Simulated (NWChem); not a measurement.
```json
[
 {"": "A", "SMILES": "O=CCB(F)F", "formula": "C2H3BF2O", "geometry optimised at": "PBE0/def2-SVP"},
 {"": "B", "SMILES": "BrB(Br)N", "formula": "BNH2Br2", "geometry optimised at": "PBE-D3(BJ)/def2-SVP"},
 {"": "C", "SMILES": "B(F)Br", "formula": "BHBrF", "geometry optimised at": "PBE0/def2-SVP"},
 {"": "D", "SMILES": "F[SiH]([SiH3])F", "formula": "Si2H4F2", "geometry optimised at": "PBE-D3(BJ)/def2-SVP"}
]
```

Question: Rank by dipole moment, lowest first, as NWChem gives it at PBE/STO-3G. Flexible species stand in one conformer each, which need not be the lowest.

Answer: D (0.55 D), C (0.96 D), A (1.49 D), B (3.10 D)
